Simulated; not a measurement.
Results of a calculation; reference values are marked as such.
Correlation energies from several functionals, in hartree. Species: Eu [Xe] 4f7 6s2; Te+ [Kr] 4d10 5s2 5p3; Rn [Rn]; Ge4+ [Ar] 3d10; Pb46+ [Kr]. Code: a radial shooting solver on a logarithmic mesh with Libxc functionals. Model: non-relativistic Kohn-Sham, exchange-only B88, spin-polarised, spherical densities, point nucleus. Every spin shell is full or empty, so the densities are truly spherical. Functionals are evaluated on that one density, not self-consistently.

functional,Eu,Te+,Rn,Ge4+,Pb46+
PW92,-6.1708,-4.8945,-8.9890,-2.6711,-4.5101
VWN5,-6.1969,-4.9163,-9.0245,-2.6839,-4.5253
Wigner,-3.2890,-2.6600,-4.6449,-1.5130,-2.0001
Chachiyo,-6.0874,-4.8296,-8.8924,-2.6333,-4.4802
PBEsol,-3.9674,-3.0923,-5.9495,-1.6072,-2.4396
AM05,-5.7772,-4.5644,-8.4785,-2.4671,-4.1993
TPSS,-3.5217,-2.7330,-5.3181,-1.4105,-2.1225
revTPSS,-3.5606,-2.7657,-5.3638,-1.4288,-2.1372

Time and hardware: 5 timed runs behind this took 0.23 to 0.41 s of wall time each (median 0.31 s), on one thread (processor not recorded).
